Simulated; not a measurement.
The technetium ion Tc4+, configuration [Kr] 4d3. All-electron calculation, scalar-relativistic Kohn-Sham, PBE, spin-polarised, spherical densities, finite nucleus; open shells are filled with parallel spins first (spin-orbit coupling, left out, can overturn this in heavy ions); Fermi nuclear charge, rms radius 4.4112 fm. Program: a radial shooting solver on a logarithmic mesh with Libxc functionals.

Unscreened Slater integrals over Kohn-Sham orbitals (eV). They are taken over the spin-up orbitals. Empty in this configuration: 5s.

F0(4d,4d): 17.109
F2(4d,4d): 8.7586
F4(4d,4d): 5.7928
F0(4d,4p): 18.883
F2(4d,4p): 9.4880
G1(4d,4p): 11.911
G3(4d,4p): 7.3324
F0(4d,4s): 19.484
G2(4d,4s): 8.7391
F0(4d,3d): 22.879
F2(4d,3d): 4.4127
F4(4d,3d): 1.9345
G0(4d,3d): 1.4389
G2(4d,3d): 1.6298
G4(4d,3d): 1.2295
F0(4d,5s): 11.891
G2(4d,5s): 2.1794
F0(4p,4p): 21.408
F2(4p,4p): 11.319
F0(4p,4s): 22.323
G1(4p,4s): 15.205
F0(4p,3d): 27.646
F2(4p,3d): 6.4877
G1(4p,3d): 2.0830
G3(4p,3d): 2.0165
F0(4p,5s): 12.368
G1(4p,5s): 1.0797
F0(4s,4s): 23.388
F0(4s,3d): 29.754
G2(4s,3d): 2.4504
F0(4s,5s): 12.525
G0(4s,5s): 0.72379
F0(3d,3d): 62.138
F2(3d,3d): 30.679
F4(3d,3d): 19.508
F0(3d,5s): 13.623
G2(3d,5s): 0.41954
F0(5s,5s): 10.071

Derived for the open shells (J is the average intra-shell exchange parameter used in DFT+U). 4d: Racah B = F2/49 - 5 F4/441 = 0.1131 eV, C = 35 F4/441 = 0.4597 eV, C/B = 4.07, F4/F2 = 0.661, J = (F2 + F4)/14 = 1.039 eV.

The run behind this needed 0.26 s on one thread (processor not recorded).
